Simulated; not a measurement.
Coupled-cluster diagnostics for Fe(CO)5 (FeC5O5).

Geometry of the singlet (r2SCAN-D4/def2-SVP):

```tsv
atom	x (Å)	y (Å)	z (Å)
Fe1	0.000	0.000	0.000
C2	-1.335	-1.192	0.152
O3	-2.188	-1.953	0.249
C4	1.336	1.192	-0.151
O5	2.189	1.952	-0.248
C6	-1.149	1.331	0.343
O7	-1.886	2.186	0.563
C8	0.279	-0.528	-1.689
O9	0.458	-0.866	-2.773
C10	0.869	-0.803	1.345
O11	1.427	-1.319	2.209
```

Correlated methods freeze 15 core orbitals; core or outer-core shells of Fe are correlated, in sets that lack core-valence functions.

(1) Estimate the CCSD(T) correlation energy, the shares of MP2 and (T), T1 and the reference's ⟨S²⟩ for: charge 0, singlet, own geometry in def2-SVP; and the rough time on 4 threads of Intel Xeon 6975P-C on a shared host.

Answers

(1) 
| state | basis | correlation (eV) | MP2 share (%) | (T) share (%) | T1 | ⟨S²⟩ (pure) | wall time | remarks |
| --- | --- | --- | --- | --- | --- | --- | --- | --- |
| charge 0, singlet, own geometry | def2-SVP | -59.518 | 103.4 | 5.3 | 0.038 | 0.00 (0.00) | 41 s | flagged by the program, restricted SCF unstable |
Customary marks for T1 are 0.02 (closed shells), 0.045 (open shells) and about 0.05 (3d metals). T1 exceeds 0.02 in 1 of 1 rows and 0.045 in 0; the higher it lies, the less the single-reference result can be trusted.
